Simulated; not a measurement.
Reactions of `B[C]1([AlH2])CC1`.

Calculated with an electronic-structure code (gas phase, PBE0-D4/def2-TZVP geometries, no zero-point term in ΔE). CBS: MP2 limit from def2 TZ/QZ plus the TZ coupled-cluster correction, frozen cores. This one scheme is used for every species. Functionals use def2-TZVPP. Each species was taken in one conformer, which may not be the lowest.

| reaction | ωB97M-V (kJ/mol) | B2PLYP (kJ/mol) |
| --- | --- | --- |
| `B[C]1([AlH2])CC1` + `CNC` → `C[N](C)[AlH2]` + `BC1CC1` | -97 | -102 |
| `B[C]1([AlH2])CC1` + CH₄ → `BC1(C)CC1` + `[AlH3]` | 49 | 51 |
| `B[C]1([AlH2])CC1` + `BS` → `B[S][AlH2]` + `BC1CC1` | -101 | -104 |
| `B[C]1([AlH2])CC1` → `B[C](=C)[AlH][CH3]` | -56 | -67 |
| `B[C]1([AlH2])CC1` + `N=CO` → `N=C[O][AlH2]` + `BC1CC1` | -119 | -127 |

Q: Give the CCSD(T)/CBS values in the same order. (An estimate is asked.)

A: the program gave: -96, 51, -102, -60, -119 kJ/mol.

Largest T1 diagnostic: 0.015, for `BS`.

Wall times of runs on species here: PBE0-D4/def2-TZVP vibrational analysis (9 runs), 1.7 s to 5.2 min each. They ran on 2 threads of various AMD EPYC and Arm Neoverse processors (where recorded). Some shared hosts; development build.
